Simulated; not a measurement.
Computed with an electronic-structure code on PBE0-D4/def2-TZVP structures; ΔE is electronic, products minus reactants. CCSD(T)/CBS is the MP2 limit (def2-TZVPP, def2-QZVPP) plus CCSD(T) − MP2 in def2-TZVPP, frozen cores. This one scheme is used for every species. DFT in def2-TZVPP. B3LYP here is the variant with VWN-RPA as its local correlation; programs differ in this. Each species was taken in one conformer, which may not be the lowest.

Reaction (redistribution): `P[SiH2]CCl` + `CNP` → `CN[SiH2]CCl` + `PP`

`P[SiH2]CCl`:

Cartesian coordinates in Å:
```
P -1.579 0.585 1.385
Si 0.409 -0.267 0.776
C 0.778 -0.145 -1.073
Cl -0.430 -1.060 -2.014
H -2.260 -0.022 0.297
H -1.361 1.805 0.687
H 0.456 -1.698 1.171
H 1.476 0.479 1.499
H 0.754 0.888 -1.422
H 1.758 -0.565 -1.305
```

`CNP`:

```xyz
9

C     0.765    0.962    0.190
N    -0.458    0.188    0.126
P    -0.340   -1.504    0.220
H     1.418    0.533    0.952
H     0.541    1.991    0.484
H     1.326    0.991   -0.754
H    -1.136    0.571   -0.515
H    -1.712   -1.795    0.443
H    -0.403   -1.938   -1.146
```

`CN[SiH2]CCl`:

Cartesian coordinates in Å:
```
C -0.469 -1.848 0.173
N 0.191 -0.785 0.901
Si 0.949 0.543 0.140
C -0.221 1.704 -0.784
Cl -1.457 2.328 0.348
H -0.446 -2.783 0.740
H 0.061 -2.031 -0.766
H -1.515 -1.625 -0.074
H -0.186 -0.634 1.823
H 1.641 1.339 1.183
H 1.900 0.027 -0.885
H -0.751 1.200 -1.594
H 0.303 2.564 -1.206
```

`PP`:

```xyz
6

P     0.103   -0.538   -0.970
P    -0.107    0.539    0.969
H     0.678   -1.691   -0.369
H    -1.204   -1.095   -0.904
H    -0.674    1.696    0.367
H     1.203    1.089    0.907
```

```json
{"level": "r2SCAN-D4", "ΔE (kcal/mol)": "-13.5"}
{"level": "r2SCAN", "ΔE (kcal/mol)": "-13.5"}
{"level": "PBE0", "ΔE (kcal/mol)": "-12.4"}
{"level": "B3LYP", "ΔE (kcal/mol)": "-13.5"}
{"level": "CCSD(T)/def2-TZVPP", "ΔE (kcal/mol)": "-13.3"}
{"level": "MP2/def2-QZVPP", "ΔE (kcal/mol)": "-13.6"}
{"level": "SCS-MP2/def2-QZVPP", "ΔE (kcal/mol)": "-13.6"}
{"level": "MP2/CBS(def2)", "ΔE (kcal/mol)": "-13.6"}
```

Q: What does CCSD(T)/CBS give? (Best estimate.)

A: The calculation gave: -13.4 kcal/mol. The listed levels differ from it by -0.1, -0.1, 1.0, -0.1, 0.1, -0.2, -0.2, -0.2 kcal/mol.

Largest T1 diagnostic among the species: 0.014.

CCSD(T)/CBS has its own doubt, a few kJ/mol and more with outer-core shells, so smaller differences from it don't rank the levels.

Wall-clock times of runs on species here (6 to 13 atoms): PBE0-D4/def2-TZVPP single point (4 runs), 1.4 to 5 s each on 2 to 4 threads; r2SCAN-D4/def2-TZVPP single point (4 runs), 2.1 to 8 s each on 2 to 4 threads; PBE0-D4/def2-TZVP relaxation (4 runs), 7 to 44 s each on 2 to 4 threads; CCSD(T)/def2-QZVPP single point, 47 s on 2 threads; PBE0-D4/def2-TZVP vibrational analysis (3 runs), 17 s to 3.4 min each on 2 threads; CCSD(T)/def2-TZVPP single point (4 runs), 4.1 s to 7 min each on 2 to 4 threads. They ran on Arm Neoverse V1 or Intel Xeon Platinum 8488C (where recorded). Some hosts were shared, and the program was a development build.
